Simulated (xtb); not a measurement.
C2H5N, charge -1, doublet, at a GFN2-xTB geometry (a state made from the parent by changing its charge; the spin is typed, not shown lowest).

Input for xtb:
```
$ xtb mol.xyz --gfn 2 --chrg -1 --uhf 1 --alpb chcl3 --json

# file mol.xyz
8

C      1.06928149    -0.35955971     0.02087445
N     -0.05456767     0.36781163     0.45848150
C     -1.15607006     0.24273579    -0.36293770
H      1.58101274     0.06926463    -0.88808148
H      1.83344785    -0.37771953     0.81756318
H      0.86242092    -1.43185037    -0.25794743
H     -1.28456639    -0.70105407    -0.94261144
H     -2.08960997     0.56762135     0.11408616
```

**Question.** What does this run give for the partial charges in atom order, total energy?

**Answer.** 
| Item | Value |
|---|---|
| partial charges in atom order | C1 0.06, N2 -0.54, C3 -0.10, H4 -0.06, H5 -0.03, H6 -0.07, H7 -0.15, H8 -0.11 |
| total energy | -9.9084 Eh |
